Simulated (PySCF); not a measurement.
Spinor energies of Po³⁺ (polonium, charge +3)

Start: [Xe] 4f14 5d10 6s1 6p2; 6s1/2 filled at m_j = +1/2; 6p3/2 filled at m_j = +1/2, +3/2. Calculated with PySCF 2.14 in x2c-TZVPall-2c (11s11p9d3f, 110 functions): generalised Hartree-Fock with the X2C-1e Hamiltonian and a Gaussian nucleus; spin-orbit coupling (SO) screened by Boettger's factors. This is a chosen level, not necessarily the ground level.

| spinor shell | electrons | ε, screened SO (eV) | weight of nominal j (screened SO) | rms radius, screened SO (bohr) |
| --- | --- | --- | --- | --- |
| 1s1/2 | 2 | -93630.9 | 1.000 | 0.0175 |
| 2s1/2 | 2 | -17081.5 | 1.000 | 0.0706 |
| 2p1/2 | 2 | -16395.6 | 1.000 | 0.0596 |
| 2p3/2 | 4 | -13934.7 | 1.000 | 0.0681 |
| 3s1/2 | 2 | -4243.2 | 1.000 | 0.180 |
| 3p1/2 | 2 | -3934.0 | 1.000 | 0.172 |
| 3d3/2 | 4 | -2874.3 | 1.000 | 0.165 |
| 3d5/2 | 6 | -2756.4 | 1.000 | 0.170 |
| 4s1/2 | 2 | -1050.8 | 1.000 | 0.393 |
| 4p1/2 | 2 | -914.69 | 1.000 | 0.396 |
| 4p3/2 | 4 | -773.75 | 1.000 | 0.431 |
| 4d3/2 | 4 | -552.46 | 1.000 | 0.437 |
| 4d5/2 | 6 | -525.44 | 1.000 | 0.448 |
| 4f5/2 | 6 | -234.86 | 1.000 | 0.465 |
| 4f7/2 | 8 | -228.90 | 1.000 | 0.467 |
| 5s1/2 | 2 | -227.32 | 1.000 | 0.866 |
| 5p1/2 | 2 | -177.18 | 1.000 | 0.923 |
| 5p3/2 | 4 | -149.28 | 1.000 | 1.01 |
| 5d3/2 | 4 | -75.281 | 0.990 | 1.22 |
| 5d5/2 | 6 | -71.349 | 0.994 | 1.25 |
| 6s1/2 | 1 | -51.487 | 0.999 | 2.08 |
| 6p3/2 | 2 | -36.151 | 0.615 | 2.47 |

(1) Where does 3p3/2 lie, and what is the 3p spin-orbit splitting (screened SO)?

| quantity | screened SO |
| --- | --- |
| E (hartree) | -22217.44262 |
| M_J | 5/2 |
| ⟨J²⟩ | 8.759 |
| ⟨L²⟩ | 3.016 |
| ⟨S²⟩ | 3.375 |

Each row is a mean over spinors that exchange with the open shell spreads, by up to 2.748 eV (6p3/2).

Rows whose weight is well below 1 are mixtures of j = l ± 1/2: exchange outweighs spin-orbit coupling there, and the label is only the starting occupation.

Breit and QED terms are absent; they matter most for the inner s and p1/2 levels.

Densities and radii are taken from the X2C orbitals without a picture-change correction, which distorts them close to the nucleus.

Results:

(1) At -3373.7 eV, 560.28 eV above 3p1/2.

Time and hardware: the PySCF run behind this took 16 s on one thread of Arm Neoverse V1. The host was shared with other jobs. Work shared with other runs, such as the integrals, isn't counted.
